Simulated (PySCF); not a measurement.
# Chemical shifts up a ladder of levels

System: tetracene (C18H12), SMILES c1ccc2cc3cc4ccccc4cc3cc2c1.

Atom-mapped SMILES (hydrogens are numbered by the atom that bears them): [cH:1]1[cH:2][cH:3][c:4]2[cH:5][c:6]3[cH:7][c:8]4[cH:9][cH:10][cH:11][cH:12][c:13]4[cH:14][c:15]3[cH:16][c:17]2[cH:18]1

GIAO shifts in ppm, gas phase, PySCF SCF with an in-house response code; 1H, 13C and 29Si against isolated TMS and 19F against isolated CFCl3 at the same level and kind of geometry; averaged over atoms that symmetry or fast rotation interchanges.

```csv
atom,KT3/pcSseg-1 on GFN2-xTB,PBE0/pcSseg-2 on PBE0-D3(BJ)
C1/2/10/11,119.5,134.6
C3/9/12/18,123.0,139.0
C4/8/13/17,123.3,140.8
C5/7/14/16,121.4,136.8
C6/15,121.6,138.9
H on 1/2/10/11,7.56,7.76
H on 3/9/12/18,8.08,8.41
H on 5/7/14/16,8.69,9.09
```

(1) What are the shifts at WP04/pcSseg-2 on PBE0-D3(BJ)?

Results:

(1) 
| atom | shift / ppm |
| --- | --- |
| C1/2/10/11 | 133.8 |
| C3/9/12/18 | 137.8 |
| C4/8/13/17 | 141.7 |
| C5/7/14/16 | 135.4 |
| C6/15 | 139.7 |
| H on 1/2/10/11 | 7.41 |
| H on 3/9/12/18 | 8.04 |
| H on 5/7/14/16 | 8.73 |

Wall time of the runs with 30 atoms in the input: KT3/pcSseg-1 NMR shielding, 31 s on one thread; PBE0/pcSseg-2 NMR shielding, 2.2 min on 2 threads; WP04/pcSseg-2 NMR shielding, 2.3 min on 2 threads. They ran on Arm Neoverse V1. Each time covers all that its run computed. The hosts were shared, so the times are rough.
